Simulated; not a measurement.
Be(vinyl)2 (C4H6Be), 11 atoms. Hardware: 2 threads of Arm Neoverse N1 on a shared host.

Correlated methods freeze 4 core orbitals.

(1) How many basis functions does each of these runs have, and roughly what does it cost? PBE-D4/def2-TZVPD, charge -1 doublet at the geometry of the charge 0 singlet, energy, from earlier orbitals; MP2/def2-TZVP, charge 0 singlet, energy, from earlier orbitals; PBE-D4/def2-TZVPD, charge 0 singlet, energy, from earlier orbitals; PBE0-D4/def2-SVP, charge 0 singlet, energy, from earlier orbitals; PBE0-D4/def2-SVP, charge 0 singlet, energy with a search over starts; r2SCAN-D4/def2-TZVP, charge 1 doublet at the geometry of the charge 0 singlet, energy, from earlier orbitals; PBE-D4/def2-TZVP, charge 0 singlet, energy, from earlier orbitals; HF/def2-TZVP, charge 0 singlet, energy, from earlier orbitals; PBE0-D4/def2-SVP, charge -1 doublet at the geometry of the charge 0 singlet, energy with a search over starts; PBE-D4/def2-TZVP, charge 0 triplet at the geometry of the charge 0 singlet, energy, from earlier orbitals; RPA@PBE/def2-TZVP, charge 0 singlet, energy, from earlier orbitals; PBE0-D4/def2-TZVP, charge 1 doublet at the geometry of the charge 0 singlet, energy, from earlier orbitals.

## Answers

(1) Other jobs shared the machine, so times can vary by a factor of up to 3. A dash marks memory too small to be measured apart from the calling script's.

| run | functions | fitting or Cholesky vectors | wall time | peak host memory (GiB) |
| --- | --- | --- | --- | --- |
| HF/def2-TZVP, charge 0 singlet, energy, from earlier orbitals | 179 | 1356 | 1.8 s | – |
| PBE0-D4/def2-SVP, charge 0 singlet, energy, from earlier orbitals | 95 | 1114 | 2.2 s | – |
| PBE0-D4/def2-SVP, charge 0 singlet, energy with a search over starts | 95 | 1114 | 2.6 s | – |
| MP2/def2-TZVP, charge 0 singlet, energy, from earlier orbitals | 179 | 1241 | 3.2 s | – |
| PBE-D4/def2-TZVP, charge 0 singlet, energy, from earlier orbitals | 179 | 1125 | 3.4 s | – |
| PBE-D4/def2-TZVPD, charge 0 singlet, energy, from earlier orbitals | 224 | 1159 | 4.9 s | – |
| PBE-D4/def2-TZVP, charge 0 triplet at the geometry of the charge 0 singlet, energy, from earlier orbitals | 179 | 1125 | 7 s | – |
| RPA@PBE/def2-TZVP, charge 0 singlet, energy, from earlier orbitals | 179 | 1241 | 7.5 s | – |
| PBE0-D4/def2-TZVP, charge 1 doublet at the geometry of the charge 0 singlet, energy, from earlier orbitals | 179 | 1125 | 10 s | – |
| r2SCAN-D4/def2-TZVP, charge 1 doublet at the geometry of the charge 0 singlet, energy, from earlier orbitals | 179 | 1125 | 15 s | – |
| PBE0-D4/def2-SVP, charge -1 doublet at the geometry of the charge 0 singlet, energy with a search over starts | 95 | 1114 | 17 s | – |
| PBE-D4/def2-TZVPD, charge -1 doublet at the geometry of the charge 0 singlet, energy, from earlier orbitals | 224 | 1159 | 26 s | 0.55 |
